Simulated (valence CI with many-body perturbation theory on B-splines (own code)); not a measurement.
# From CI to CI+MBPT in No⁷⁰⁺

Calculated by configuration interaction combined with many-body perturbation theory (CI+MBPT): four valence electrons over a frozen Dirac-Fock core [Ar] 3d10, a basis of 11 s, 11 p, 9 d, 7 f, 5 g, 2 h, 1 i functions for each j, with the one-electron correlation potential Σ1, the two-electron term Σ2, the three-electron term Σ3, Breit, model QED; selected CI, second order for the rest (own B-spline code, finite nucleus).

No measured spectrum was set against this ion. As an estimate, large intervals hold to a few tenths of a per cent, small ones and those within an open d or f shell to about a per cent.

Each rung adds one term. CI alone is the Dirac-Coulomb CI over the frozen core; QED comes last and gives the full result, which names the levels. Energies are above (4s^2 4p1/2^2) J=0 on the same rung, in Ry.

Levels are named by their leading jj configuration (3d3/2^4 stands for four electrons in 3d with j = 3/2), which in mixed levels can hold well under half, so a name can repeat and another be missing. Letters in brackets count levels of one name in rising energy.

```
                     Level  CI alone    + Σ1    + Σ2    + Σ3  + Breit    Full
    (4s^2 4p1/2 4p3/2) J=1    40.508  40.557  40.593  40.595   40.152  40.163
    (4s^2 4p1/2 4p3/2) J=2    40.996  41.045  41.076  41.077   40.623  40.633
    (4s 4p1/2^2 4p3/2) J=2    53.723  53.755  53.788  53.793   53.637  53.326
    (4s 4p1/2^2 4p3/2) J=1    55.398  55.429  55.412  55.414   55.252  54.952
    (4s^2 4p1/2 4d3/2) J=2    59.481  59.499  59.517  59.521   59.034  58.951
    (4s^2 4p1/2 4d3/2) J=1    61.845  61.864  61.783  61.782   61.322  61.226
    (4s^2 4p1/2 4d5/2) J=2    68.661  68.697  68.659  68.661   68.061  67.993
    (4s^2 4p1/2 4d5/2) J=3    68.813  68.849  68.824  68.825   68.203  68.138
    (4s 4p1/2^2 4d3/2) J=1    72.822  72.822  72.831  72.836   72.668  72.262
    (4s 4p1/2^2 4d3/2) J=2    73.322  73.322  73.327  73.331   73.150  72.745
    (4s 4p1/2^2 4d5/2) J=3    81.706  81.725  81.697  81.701   81.380  80.995
        (4s^2 4p3/2^2) J=2    81.874  81.971  82.034  82.036   81.156  81.173
    (4s 4p1/2^2 4d5/2) J=2    82.656  82.675  82.632  82.633   82.327  81.940
        (4s^2 4p3/2^2) J=0    82.941  83.039  83.091  83.091   82.223  82.242
    (4s^2 4p1/2 4f5/2) J=3    88.737  88.766  88.738  88.732   88.047  87.962
    (4s^2 4p1/2 4f5/2) J=2    89.506  89.535  89.501  89.491   88.827  88.740
    (4s^2 4p1/2 4f7/2) J=3    91.741  91.784  91.746  91.737   90.993  90.912
    (4s^2 4p1/2 4f7/2) J=4    91.795  91.838  91.813  91.803   91.029  90.953
(4s 4p1/2 4p3/2^2) J=2 [a]    93.595  93.675  93.762  93.768   93.178  92.879
```

(1) How does the ionisation energy move along the ladder, and which term matters most?

Answers

(1) CI alone 5762.9, + Σ1 5765.4, + Σ2 5766.2, + Σ3 5766.0, + Breit 5754.6, + QED 5753.8 eV. The largest step is Breit, -11.3 eV. NIST lists 5750 ± 60 eV (theoretical).

Timing: the run behind this took 3 min of wall time on one thread of Intel Xeon 6975P-C (Granite Rapids). The host was shared with other jobs.
